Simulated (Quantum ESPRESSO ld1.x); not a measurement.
The numbers below are computed, except where a source is named.
The polonium ion Po83+, 1 electrons, occupied as 1s1.

Level of theory: Dirac Kohn-Sham, BLYP, spin-unpolarised, spherical densities, point nucleus (ld1.x of Quantum ESPRESSO 7.5).

Energy parts (eV):
total: -107130
kinetic: 135619
electron-nucleus: -242877
Hartree: 845
exchange-correlation: -716

Orbitals (lengths in bohr, moments of r in powers of bohr; <r^-3> diverges for s and p1/2):
orbital  occ.  eigenvalue (eV)  <r^-3>  <1/r>      <r>  small-component weight
1s1/2       1          -106461       -  106.3  0.01538                1.05e-01

The highest occupied level is 1s1/2 at -106461 eV. For comparison, the ionisation energy in NIST's Atomic Spectra Database is 106983.4 eV (theoretical). In exact Kohn-Sham theory the highest level is minus the ionisation energy; the functional's error, spin-orbit coupling or QED terms that a run lacks, the filling of open shells and the uncertainty of a tabulated value can all part the two.

Beside tabulated values, note that spin-unpolarised runs miss the spin-polarisation part of the exchange energy of open shells.

Run time: the run behind this took 0.73 s of wall time on one thread (processor not recorded).
